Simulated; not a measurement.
All-electron atom: Es VII in [Rn] 5f7 (the NIST ground configuration). Method: non-relativistic Kohn-Sham, TPSS, spin-polarised, spherical densities, point nucleus; open shells are filled with parallel spins first (spin-orbit coupling, left out, can overturn this in heavy ions); meta-GGA in the generalised Kohn-Sham scheme; relativity is left out, which matters for an element this heavy; computed with a radial shooting solver on a logarithmic mesh with Libxc functionals.

Normalised radial functions P(r) = r R(r), r in bohr:

| r | 5d down | 6s up |
|---|---|---|
| 0.001217 | 0.0000 | 0.0444 |
| 0.001406 | 0.0000 | 0.0503 |
| 0.001624 | 0.0001 | 0.0568 |
| 0.001875 | 0.0001 | 0.0639 |
| 0.002165 | 0.0002 | 0.0716 |
| 0.002521 | 0.0002 | 0.0802 |
| 0.002911 | 0.0004 | 0.0888 |
| 0.003362 | 0.0006 | 0.0976 |
| 0.003883 | 0.0008 | 0.1064 |
| 0.004485 | 0.0013 | 0.1147 |
| 0.005179 | 0.0019 | 0.1221 |
| 0.005981 | 0.0028 | 0.1280 |
| 0.006963 | 0.0044 | 0.1316 |
| 0.008042 | 0.0065 | 0.1317 |
| 0.009287 | 0.0096 | 0.1273 |
| 0.01073 | 0.0141 | 0.1173 |
| 0.01239 | 0.0205 | 0.1007 |
| 0.01431 | 0.0297 | 0.0764 |
| 0.01652 | 0.0425 | 0.0441 |
| 0.01923 | 0.0614 | 0.0014 |
| 0.02221 | 0.0858 | -0.0456 |
| 0.02565 | 0.1181 | -0.0959 |
| 0.02963 | 0.1598 | -0.1446 |
| 0.03421 | 0.2118 | -0.1852 |
| 0.03951 | 0.2739 | -0.2093 |
| 0.04563 | 0.3443 | -0.2084 |
| 0.05312 | 0.4223 | -0.1727 |
| 0.06135 | 0.4907 | -0.1031 |
| 0.07085 | 0.5411 | -0.0033 |
| 0.08183 | 0.5568 | 0.1122 |
| 0.0945 | 0.5201 | 0.2194 |
| 0.1091 | 0.4154 | 0.2876 |
| 0.126 | 0.2362 | 0.2877 |
| 0.1467 | -0.0233 | 0.1961 |
| 0.1695 | -0.3040 | 0.0314 |
| 0.1957 | -0.5662 | -0.1688 |
| 0.226 | -0.7445 | -0.3398 |
| 0.261 | -0.7772 | -0.4117 |
| 0.3015 | -0.6264 | -0.3375 |
| 0.3482 | -0.2967 | -0.1201 |
| 0.4053 | 0.1855 | 0.1955 |
| 0.4681 | 0.6723 | 0.4650 |
| 0.5406 | 1.0803 | 0.5918 |
| 0.6243 | 1.3222 | 0.5065 |
| 0.721 | 1.3599 | 0.2156 |
| 0.8327 | 1.2196 | -0.1985 |
| 0.9616 | 0.9688 | -0.6140 |
| 1.119 | 0.6703 | -0.9299 |
| 1.293 | 0.4199 | -1.0456 |
| 1.493 | 0.2334 | -0.9817 |
| 1.724 | 0.1142 | -0.7926 |
| 1.991 | 0.0479 | -0.5523 |
| 2.3 | 0.0168 | -0.3304 |
| 2.656 | 0.0048 | -0.1694 |
| 3.092 | 0.0010 | -0.0695 |
| 3.571 | 0.0002 | -0.0244 |
| 4.124 | 0.0000 | -0.0068 |
| 4.763 | 0.0000 | -0.0015 |

5d down: eigenvalue -222.16 eV, 2 radial nodes at r = 0.145, 0.383 bohr, <r> = 0.749 bohr, 90 % of the charge inside 1.08 bohr. 6s up: eigenvalue -113.70 eV, 5 radial nodes at r = 0.0193, 0.0712, 0.173, 0.370, 0.779 bohr, <r> = 1.40 bohr, 90 % of the charge inside 1.96 bohr.

Timing: the run behind this took 0.27 s of wall time on one thread (processor not recorded).
